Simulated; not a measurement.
Fl, 114 electrons, occupied as [Rn] 5f14 6d10 7s2 7p2 (a chosen configuration; the ground configuration is not known). Method: Dirac Kohn-Sham, PBE, spin-unpolarised, spherical densities, finite nucleus; open shells are shared between the two j in proportion to 2j + 1; Fermi nuclear charge, rms radius 6.1 fm (estimated from 0.836 A^(1/3) + 0.57 fm); computed with a radial shooting solver on a logarithmic mesh with Libxc functionals.

Radial electron density D(r) = 4 pi r^2 rho(r):

```
   r/bohr * D(r) (the largest magnitude, 229, reaches the edge; | marks zero)
 0.001004 |                   *
 0.001393 |                          *
 0.001934 |                                  *
 0.002685 |                                         *
 0.003727 |                                               *
 0.005173 |                                                  *
 0.007182 |                                                *
  0.00997 |                                           *
  0.01384 |                                         *
  0.01921 |                                              *
  0.02667 |                                                      *
  0.03702 |                                                    *
  0.05139 |                                             *
  0.07135 |                                                    *
  0.09904 |                                                      *
   0.1375 |                                        *
   0.1909 |                                           *
   0.2649 |                                  *
   0.3678 |                  *
   0.5147 |                  *
   0.7145 |           *
   0.9918 |     *
    1.377 |   *
    1.911 | *
    2.653 |*
    3.683 *
    5.113 *
    7.098 *
    9.853 *
    13.68 *
```

D(r) has 5 maxima, at r = 0.00530, 0.0298, 0.0864, 0.205, 0.471 bohr, and minima at 0.0131, 0.0522, 0.149, 0.398 bohr, inside which lie 2.29, 10.47, 30.23, 63.50 electrons.

Run time: the run behind this took 0.24 s on one thread (processor not recorded).
